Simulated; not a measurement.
Frontier orbitals of CH$_{3}$BFNO (`O/C=N/BF`).

Cartesian coordinates in Å:
```
O 1.569 1.349 0.500
C 0.710 0.341 0.676
N -0.114 -0.039 -0.171
B -1.175 -0.825 -0.590
F -0.947 -1.936 -1.294
H 1.426 1.706 -0.388
H 0.841 -0.097 1.668
H -2.311 -0.498 -0.402
```

Charge 0, multiplicity 1. The geometry is a stationary point of PBE0-D4/def2-TZVP. It is one conformer, not always the lowest. Basis def2-TZVPP.

Orbital energies of one run (eV). Highest occupied ones, from the top: -10.68, -10.94, -12.57, -14.52, -14.92, -15.08, -15.86, -17.10, -17.17, -19.48, -21.61, -28.29, -33.62, -36.13. Empty: 1.74, 2.00, 2.41, 3.24, 3.66, 4.00.

Which functional gave them?
A. B97M-V
B. PBE0
C. ωB97M-V
D. revPBE

C. HOMO energies: ωB97M-V -10.68, B97M-V -7.29, PBE0 -8.35, revPBE -6.87 eV.

Wall times of runs on this molecule (8 atoms): PBE0-D4/def2-TZVPP single point, 1.9 s; PBE0-D4/def2-TZVP vibrational analysis, 85 s. They ran on 2 threads of Arm Neoverse V2. The hosts were shared, so the times are rough. The program was a development build.
